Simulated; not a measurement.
Input:

```yaml
crystal:
  periodic: [false, false, false]
  atoms:
    - { symbol: B, position_ang: [-0.7169, -0.1491, -0.5854] }
    - { symbol: C, position_ang: [0.881, 0.5528, -1.2202] }
    - { symbol: F, position_ang: [-0.9058, -1.3453, -1.1966] }
    - { symbol: F, position_ang: [-1.6828, 0.7839, -0.7832] }
    - { symbol: H, position_ang: [0.3233, 0.1162, -0.0067] }
    - { symbol: Si, position_ang: [-0.3706, -0.4478, 1.6456] }
    - { symbol: H, position_ang: [0.6037, 0.6648, -2.2666] }
    - { symbol: H, position_ang: [1.7321, -0.1205, -1.1779] }
    - { symbol: H, position_ang: [1.1486, 1.5366, -0.8463] }
    - { symbol: H, position_ang: [1.0135, -0.4833, 2.1391] }
    - { symbol: H, position_ang: [-0.9689, -1.7417, 1.9531] }
    - { symbol: H, position_ang: [-1.0571, 0.6333, 2.3451] }
basis:
  gaussian: { orbitals: "6-31G*" }
hamiltonian:
  xc: { name: BHLYP }
  dispersion: d4
relax:
  f_tol: 0.15
  max_steps: 25
  restrain:
    - { distance: [0, 5], at: 1.95, k: 30.0 }
    - { distance: [4, 1], at: 1.07, k: 30.0 }
    - { distance: [0, 1], at: 2.9, k: 30.0 }
    - { distance: [4, 5], at: 2.72, k: 30.0 }
output:
  orbitals: {}
```

Run as:

```bash
$ dft run input.yaml --threads 2 --pin off --max-ram 3072MiB --backend cpu --events-out ev --progress --plain --runs-dir out
```

Hardware: 2 threads of Arm Neoverse V1, on a shared host.

Q: Roughly how long does this run take, and how much memory?

A: 53 s, with a peak of 0.2 GiB, for 18 ionic steps.
